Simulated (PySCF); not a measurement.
How the electrostatic solvation energy scales with the dielectric constant

System: HCl2FSi, singlet, at a GFN2-xTB geometry. Level: PBE/cc-pVDZ in PySCF. Sums are taken with unrounded values, so a last digit can differ.

IEF-PCM at a fixed geometry gives E(solvent) - E(gas) = -1.17 kcal/mol in water (ε = 78.3553). Other solvents: dimethylsulfoxide (ε = 46.826), tetrahydrofuran (ε = 7.4257), chloroform (ε = 4.7113), toluene (ε = 2.3741).

Problem. Estimate the other solvents by scaling with f(ε) = (ε - 1)/(2ε + 1) (Onsager, for a dipole).

Solution. f = 0.4905 for water; each estimate is -1.17 × f(ε)/0.4905.
| solvent | f(ε) | estimate (kcal/mol) | IEF-PCM run (kcal/mol) |
|---|---|---|---|
| dimethylsulfoxide | 0.4842 | -1.16 | -1.15 |
| tetrahydrofuran | 0.4054 | -0.97 | -0.95 |
| chloroform | 0.3561 | -0.85 | -0.83 |
| toluene | 0.2390 | -0.57 | -0.54 |
The scaling leaves out higher multipoles, the cavity's shape and the solute's polarisation. Cavity and dispersion terms are in neither column.
